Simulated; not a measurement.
Harmonic frequencies (cm⁻¹) at PBE0-D4/def2-TZVP from the program: 161, 194, 255, 417, 513, 583, 628, 650, 668, 820, 880, 923, 1158, 1292, 1413, 2243, 2286, 3049.

Which molecule is it?
A. `C1N[SiH2]1`
B. `FC1=CS[SiH2]1`
C. `FC1[SiH2]C1=S`
D. `FC1=C(S)[SiH2]1`

C.

Wall times of runs on species here: PBE0-D4/def2-TZVP vibrational analysis (4 runs), 72 s to 8.4 min each. They ran on 2 threads of AMD EPYC or Arm Neoverse V1. Shared hosts; development build.
